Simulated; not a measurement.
Reactions of BH3S (`BS`).

Gas-phase electronic energies from the program, PBE0-D4/def2-TZVP geometries. CCSD(T)/CBS is the MP2 limit (def2-TZVPP, def2-QZVPP) plus CCSD(T) − MP2 in def2-TZVPP, frozen cores. Small cases extrapolate CCSD(T) itself. Functionals use def2-TZVPP. No spin–orbit coupling; open shells (•) take unrestricted orbitals. Spin–orbit coupling would lower the free atoms: a little for Cl. def2 core potentials past Kr. For I outer-core shells are correlated without core-valence functions, so the limit isn't a true one: a few kJ/mol of doubt a bond, and 10 to 20 or more in all where bonds break to atoms. One conformer a species, not always the lowest.

```csv
reaction,CCSD/CBS(def2) (kJ/mol),ωB97X-V (kJ/mol),PBE0-D4 (kJ/mol),CCSD(T)/CBS(def2) (kJ/mol)
`BS` + `OBF` → `BOBF` + H₂S,-19,-15,-6,-15
`BS` + `C[SiH](N)Cl` → `BN[SiH](C)Cl` + H₂S,-37,-35,-31,-36
`BS` + `[SiH3]`• → `[BH]S`• + SiH₄,57,58,59,57
`BS` + `N[SiH]1CN1` → `BN[SiH]1CN1` + H₂S,-39,-38,-35,-39
`BS` → `[BH2]`• + `[SH]`•,480,496,494,494
`BS` + Cl• → `[BH]S`• + HCl,18,21,5,12
`BS` + `O=CBO[SiH3]` → `[SiH3]OBS` + `BC=O`,36,34,29,34
`BS` + `[SiH3][SiH2][N]1[CH2][AlH]1` → `[SiH3][SiH2]BS` + `[CH2]1[NH][AlH]1`,73,70,60,71
`BS` + `F[SiH](S)I` → `SBS` + `F[SiH2]I`,-9,-10,-11,-9
`BS` + `OCOC[SiH3]` → `BOC[SiH3]` + `OCS`,-39,-33,-30,-37
```

Largest T1 diagnostic: 0.021, for `BC=O`.

Extrapolated directly: `BS` + `[SiH3]`• → `[BH]S`• + SiH₄; `BS` → `[BH2]`• + `[SH]`•; `BS` + Cl• → `[BH]S`• + HCl.

Wall-clock times of runs on species here (2 to 13 atoms): PBE0-D4/def2-TZVPP single point (26 runs), 0.2 to 4 s each on 2 to 4 threads; PBE0-D4/def2-TZVP vibrational analysis (21 runs), 1.5 s to 2.8 min each on 2 to 4 threads, plus one NVIDIA H100 GPU for one of the runs. They ran on various AMD EPYC, Arm Neoverse and Intel Xeon processors (where recorded). Some hosts and some GPUs were shared with other jobs. The program was a development build.
